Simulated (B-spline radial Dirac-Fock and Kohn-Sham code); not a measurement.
**At³¹⁺: M5-N45N45 lines in intermediate coupling**

System: the At³¹⁺ ion, [Kr] 4d10 4f8.

Input file task.json (cfg lists n, l and occupation; rrms is the nuclear radius in fm):

```json
{"items": [{
  "Z": 85,
  "q": 31,
  "cfg": [[1, 0, 2], [2, 0, 2], [2, 1, 6], [3, 0, 2], [3, 1, 6], [3, 2, 10], [4, 0, 2], [4, 1, 6], [4, 2, 10], [4, 3, 8]],
  "A": 210,
  "rrms": 5.5391,
  "do": ["binding", "quiet", "double"]
}]}
```

Command: `python xray_run.py task.json out`

Calculated with a radial finite-basis atomic code, using ΔSCF Dirac-Fock with Breit, self-energy and vacuum polarisation, finite nucleus, configuration average. The two-hole levels come from diagonalising the Coulomb interaction among the jj configurations; intensities are independent-particle Coulomb rates. Kinetic energies are from the vacuum level. Correlation and solid-state effects are left out. Open outer shells are spectators and are not coupled to the holes.

```tsv
kinetic energy (eV)	J	leading jj holes (weight)	leading LS term (weight)	intensity (%)
778.8	0	N4N4 (0.99)	¹S0 (0.52)	0.3
790.2	2	N4N4 (0.99)	³F2 (0.59)	0.6
817.0	4	N4N5 (0.99)	¹G4 (0.87)	21.5
817.8	1	N4N5 (1.00)	³P1 (1.00)	6.3
819.8	2	N4N5 (0.99)	³P2 (0.51)	9.7
824.2	3	N4N5 (1.00)	³F3 (1.00)	10.2
841.4	0	N5N5 (0.99)	³P0 (0.52)	5.5
850.5	2	N5N5 (1.00)	¹D2 (0.49)	19.1
854.5	4	N5N5 (0.99)	³F4 (0.87)	26.7
```

The strongest line, by its leading LS label ³F4, lies at 854.5 eV. The mean weight of the leading component is 0.99 in jj and 0.71 in LS coupling, so jj labels describe these levels better.
